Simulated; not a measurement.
```yaml
crystal:
  periodic: [false, false, false]
  atoms:
    - {symbol: C, position_ang: [2.260819, 0.194658, 1.322375]}
    - {symbol: C, position_ang: [0.927131, -0.135012, 0.481660]}
    - {symbol: C, position_ang: [0.876688, -0.166732, -0.925807]}
    - {symbol: C, position_ang: [-0.210519, -0.396147, -1.776248]}
    - {symbol: C, position_ang: [-1.662528, 0.394435, -1.174115]}
    - {symbol: C, position_ang: [-1.536220, 0.189954, 0.365989]}
    - {symbol: C, position_ang: [-0.516344, -0.466165, 1.064900]}
    - {symbol: H, position_ang: [1.774911, 1.051972, 1.985324]}
    - {symbol: H, position_ang: [2.125391, -0.675626, 2.176644]}
    - {symbol: H, position_ang: [2.958711, 0.399056, 0.895999]}
    - {symbol: H, position_ang: [2.126750, 0.264093, -1.464288]}
    - {symbol: H, position_ang: [-0.415599, -1.573653, -1.445681]}
    - {symbol: H, position_ang: [-0.029611, -0.302763, -2.705275]}
    - {symbol: H, position_ang: [-1.368804, 1.324314, -1.417948]}
    - {symbol: H, position_ang: [-2.427552, -0.164277, -1.646068]}
    - {symbol: H, position_ang: [-2.484970, -0.177361, 0.658687]}
    - {symbol: H, position_ang: [-1.643400, 1.420085, 0.680333]}
    - {symbol: H, position_ang: [-0.518121, -1.464477, 0.897156]}
    - {symbol: H, position_ang: [-0.486796, -0.217646, 2.278581]}
basis:
  gaussian: {orbitals: def2-mTZVP}
hamiltonian: {xc: {name: B3LYP}, dispersion: d3bj}
relax: {f_tol: 0.0001, max_steps: 2}
```

```sh
$ dft run in.yaml --threads 2 --pin off --events-out ev --progress --plain --max-ram 31744MiB --backend cpu
```

It prints (some lines left out):

```
Functional definition: B3LYP
1763 factors; integrals over basis functions are off by at most 7.0e-4 eV
mean field evaluation 1: about -7430.7806 eV, gradient 8.7e1 eV
mean field evaluation 2: about -7410.7976 eV, gradient 1.2e2 eV
mean field evaluation 4: about -7449.3300 eV, gradient 9.6e0 eV
mean field evaluation 8: about -7449.6661 eV, gradient 3.2e-1 eV
mean field evaluation 16: about -7449.6664 eV, gradient 5.2e-5 eV
mean field -7449.66637979 eV, -273.7701898919 hartree, gradient 5.2e-5 eV, S^2 0.000000; 0 other end points of the search recorded, 0 dependent functions left out
reference -7449.66671777 eV, -273.7702023125 hartree; 27, 27 occupied and 142, 142 virtual orbitals, 1763 factors
relax step   1: F+E_penalty+E_count = -7450.46024070 eV  Δ(F+E_penalty+E_count) = +0.000e0 eV  max|allowed force component| = 2.105e1 eV/Å  Δτ_max = 0.0000 Å  (28 SCF iters, accepted)
1763 factors; integrals over basis functions are off by at most 8.7e-4 eV
mean field -7456.03062508 eV, -274.0040715927 hartree, gradient 1.0e-5 eV, S^2 0.000000; 0 other end points of the search recorded, 0 dependent functions left out
reference -7456.03097455 eV, -274.0040844352 hartree; 27, 27 occupied and 142, 142 virtual orbitals, 1763 factors
relax step   2: F+E_penalty+E_count = -7456.81241633 eV  Δ(F+E_penalty+E_count) = -6.352e0 eV  max|allowed force component| = 3.957e0 eV/Å  Δτ_max = 0.1964 Å  (35 SCF iters, accepted)
Error: geometry relaxation did not converge after 2 steps: max|allowed force component| = 3.96e0 eV/Å (threshold 1.0e-4). Raise `relax.max_steps` over both its present limit and 2, loosen `relax.f_tol`, or start from a geometry closer to equilibrium. Where this run's directory can be resumed (`checkpoint.write`), a resume goes on for up to `relax.max_steps` more
```

What is wrong with this run?

The relaxation is allowed too few steps for its threshold. The run did not converge.

B3LYP here is the variant with VWN-RPA as its local correlation; programs differ in this.

The run that failed lasted 13 s of wall time on 2 threads of AMD EPYC 7R13. The host was shared with other jobs. The program was a development build.
